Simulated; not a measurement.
Input:
A basis named .json is the Basis Set Exchange file of that set.

Input:
```yaml
crystal:
  periodic: [false, false, false]
  atoms:
    - {symbol: Ti, position_ang: [-0.12265219, -0.38759305, -0.22754978]}
    - {symbol: O, position_ang: [1.07853716, 0.65329998, -0.50244709]}
    - {symbol: O, position_ang: [-0.74124362, 0.41258093, 1.12820897]}
basis:
  gaussian:
    orbitals: def2-QZVPP.json
    fitting: {mean_field: def2-universal-jkfit, correlation: def2-QZVPP-RIFIT.json}
total_charge: 1
magnetization: {spin_polarized: true, initial_magnetization: 1}
correlation: {method: mp2, electrons: outside_noble_gas}
```

Predict the final energy.

-998.47511 Eh (RI-MP2/def2-QZVPP). The basis has 207 functions.

The spin state was set by rule; other spins were not relaxed.

The determinant is spin-contaminated: <S^2> is 1.37 against 0.75 for a pure state.
